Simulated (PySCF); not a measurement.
Consider p-fluoranil, `O=C1C(F)=C(F)C(=O)C(F)=C1F` (C6F4O2). Numbering: `[O:1]=[C:2]1[C:3]([F:4])=[C:5]([F:6])[C:7](=[O:8])[C:9]([F:10])=[C:11]1[F:12]` These are map numbers, not IUPAC locants.

Level of theory: ωB97X-D3(BJ)/ma-def2-SVP single points in PySCF, grid level 2; every species was optimised with PBE0-D3(BJ)/def2-SVP. The prefix ma- adds one diffuse s and one diffuse p function on all atoms but H. Zero-point and thermal terms (298.15 K, 1 bar) come from unscaled PBE0-D3(BJ)/def2-SVP harmonic frequencies, with soft modes damped to free rotors in the entropy.

(1) What are the vertical and the adiabatic ionisation energy for forming the radical cation?

(2) What oxidation potential follows in acetonitrile (IEF-PCM), on the absolute scale?

(3) How far is −ε(HOMO) from the vertical value by ΔSCF?

Answers

(1) 11.11 eV vertical and 10.85 eV adiabatic, the latter with zero-point energy.

(2) In the gas phase ΔG of oxidation is 10.826 eV, and solvation is -33.1 kJ/mol for the parent and -273.6 kJ/mol for the product, so the absolute potential is 8.33 V. The solvent is electrostatics only, on gas-phase structures; the absolute scale refers to an electron at rest in vacuum.

(3) −ε(HOMO) = 11.18 eV, which is 0.08 eV above the ΔSCF value.

Note: ma-def2-SVP is a small basis, whose errors can reach tens of kJ/mol.

Differences come from unrounded values, so a last digit can differ from that of the printed terms.

Run time: the PySCF run behind this (12 atoms in its input) took 58 min on one thread of Arm Neoverse V2, with a peak memory of 1.3 GiB. The host was shared with other jobs, which can slow a run.
